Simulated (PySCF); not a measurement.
## Electron correlation in Fl (flerovium, neutral)

Starting occupation: [Rn] 5f14 6d10 7s2 7p2, 7p1/2 with m_j = -1/2, +1/2. Calculation: PySCF 2.14, in dyall-v3z with one added diffuse shell each of s, p, d, f type (31s30p21d14f, 324 functions); X2C-1e with screened-nucleus spin-orbit coupling, Gaussian nucleus. Frozen: [Xe] 4f14 5d10 5f14; 22 electrons correlated; the 294 highest virtual spinors left out.

MP2 pair energies summed by pair of shells (mhartree):

```tsv
pair	energy	share (%)
6d3/2-6d5/2	-116.19	20.2
6d5/2-6d5/2	-83.27	14.5
6d5/2-7s1/2	-49.33	8.6
6d5/2-6p3/2	-39.50	6.9
6d3/2-6d3/2	-34.24	6.0
6d3/2-7s1/2	-31.10	5.4
6d3/2-6p3/2	-29.52	5.1
6d5/2-7p1/2	-28.08	4.9
6d3/2-7p1/2	-17.67	3.1
6d5/2-6p1/2	-15.01	2.6
6p3/2-6p3/2	-13.85	2.4
6d3/2-6p1/2	-12.10	2.1
6p1/2-6p3/2	-12.03	2.1
7p1/2-7s1/2	-11.60	2.0
6p3/2-7s1/2	-11.02	1.9
6p3/2-6s1/2	-10.65	1.9
6d5/2-6s1/2	-10.10	1.8
7s1/2-7s1/2	-8.99	1.6
7p1/2-7p1/2	-8.70	1.5
6d3/2-6s1/2	-7.43	1.3
6p3/2-7p1/2	-6.89	1.2
6p1/2-6s1/2	-4.68	0.8
6p1/2-6p1/2	-3.05	0.5
6p1/2-7s1/2	-2.73	0.5
6s1/2-6s1/2	-2.46	0.4
6s1/2-7s1/2	-1.46	0.3
6p1/2-7p1/2	-1.43	0.3
6s1/2-7p1/2	-0.71	0.1
```

Total MP2 correlation energy: -573.80 mhartree.

The virtual space was cut to 110 spinors, which keep -565.13 of the -573.80 mhartree of MP2 correlation.

```tsv
level	correlation energy (mhartree)
CCSD	-522.02
(T)	-12.93
CCSD(T)	-534.95
```

Diagnostics: T1 = 0.0056, largest double amplitude 0.052.

Cost of the coupled-cluster step: 1500 s of wall time on 8 threads of Intel(R) Xeon(R) 6975P-C (shared host), for 22 occupied and 110 virtual spinors.

Iterations:

```
Init t2, MP2 energy = -0.565126488111954
CCSD nocc = 22, nmo = 132
Init t2, MP2 energy = -0.565126488111954
Init E_corr(GCCSD) = -0.565126488111954
cycle = 1  E_corr(GCCSD) = -0.506822827310972  dE = 0.0583036608  norm(t1,t2) = 0.0690966
cycle = 2  E_corr(GCCSD) = -0.523233427932878  dE = -0.0164106006  norm(t1,t2) = 0.0178539
cycle = 3  E_corr(GCCSD) = -0.521413757728472  dE = 0.0018196702  norm(t1,t2) = 0.0067302
cycle = 4  E_corr(GCCSD) = -0.521957049768  dE = -0.00054329204  norm(t1,t2) = 0.00267662
cycle = 5  E_corr(GCCSD) = -0.522068012526061  dE = -0.000110962758  norm(t1,t2) = 0.000525247
cycle = 6  E_corr(GCCSD) = -0.522013955173091  dE = 5.4057353e-05  norm(t1,t2) = 0.000140125
cycle = 7  E_corr(GCCSD) = -0.522016366554264  dE = -2.41138117e-06  norm(t1,t2) = 2.01771e-05
cycle = 8  E_corr(GCCSD) = -0.522017279623734  dE = -9.1306947e-07  norm(t1,t2) = 3.52906e-06
cycle = 9  E_corr(GCCSD) = -0.522017117593341  dE = 1.62030394e-07  norm(t1,t2) = 1.28829e-06
cycle = 10  E_corr(GCCSD) = -0.522017122264372  dE = -4.67103134e-09  norm(t1,t2) = 2.83993e-07
GCCSD converged
E(GCCSD) = -49669.06194847124  E_corr = -0.5220171222643719
```

This basis was not built for core-valence correlation, so the inner-shell part is incomplete.
